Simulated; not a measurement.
`SS[SiH]1CO1` + HI → `I[SiH]1CO1` + `SS` at 700 K and 1 bar (ligand exchange at the Si–S bond).

Calculated with an electronic-structure code (gas phase, PBE0-D4/def2-TZVP geometries, no zero-point term in ΔE). CCSD(T)/CBS is the MP2 limit (def2-TZVPP, def2-QZVPP) plus CCSD(T) − MP2 in def2-TZVPP, frozen cores. This one scheme is used for every species. def2 core potentials past Kr. For I outer-core shells are correlated without core-valence functions, which leaves a few kJ/mol of doubt a bond. Each species was taken in one conformer, which may not be the lowest.

| species | CCSD(T)/CBS energy (Eh) | H − E (kJ/mol) | S (J/(mol·K)) |
| --- | --- | --- | --- |
| `SS[SiH]1CO1` | -1200.26782 | 208.9 | 461.2 |
| HI | -298.03592 | 34.6 | 231.7 |
| `I[SiH]1CO1` | -701.56659 | 161.1 | 400.7 |
| `SS` | -796.74576 | 82.9 | 298.8 |

H − E and S are ideal-gas, rigid-rotor, harmonic terms from PBE0-D4/def2-TZVP, for one conformer and one mirror image of each species. 1 Eh = 2625.50 kJ/mol, R = 8.31446 J/(mol·K).

By hand: ΔE, ΔH, ΔS and ΔG.

ΔE = (-701.56659) + (-796.74576) − (-1200.26782) − (-298.03592) = -0.00861 Eh = -22.6 kJ/mol. Δ(H − E) = 161.1 + 82.9 − 208.9 − 34.6 = 0.5, so ΔH = -22.1 kJ/mol. ΔS = 400.7 + 298.8 − 461.2 − 231.7 = 6.6 J/(mol·K). ΔG = -22.1 − 700 × (6.6)/1000 = -26.7 kJ/mol.

By hand: the equilibrium constant, and the temperature at which ΔG would vanish if ΔH and ΔS stayed fixed.

log₁₀ K = −ΔG/(RT ln 10) = 2.0. ΔH and −TΔS have one sign here, so there is no such temperature.

The number of gas molecules stays the same, so ΔS is small and ΔH decides. A doubt of 5 kJ/mol in ΔE shifts log₁₀ K by 0.4 here. Other conformers and mirror images would add mixing entropy, several J/(mol·K) or more a flexible species. These are equilibria of isolated gas molecules and say nothing of rates. Largest T1 diagnostic: 0.014 (customary marks: 0.02 for closed shells, 0.045 for open ones).

ΔS is within the doubt of such terms, so its sign, and with it that verdict, could turn.

Wall-clock times of runs on species here (2 to 9 atoms): PBE0-D4/def2-TZVPP single point (4 runs), 0.35 to 4.3 s each; PBE0-D4/def2-TZVP relaxation (4 runs), 2 to 49 s each; MP2/def2-QZVPP single point (2 runs), 17 to 24 s each; PBE0-D4/def2-TZVP vibrational analysis (4 runs), 3.6 s to 2.8 min each. They ran on 2 to 4 threads of AMD EPYC 7B13 or Arm Neoverse V2 (where recorded). Some hosts were shared with other jobs. The program was a development build.
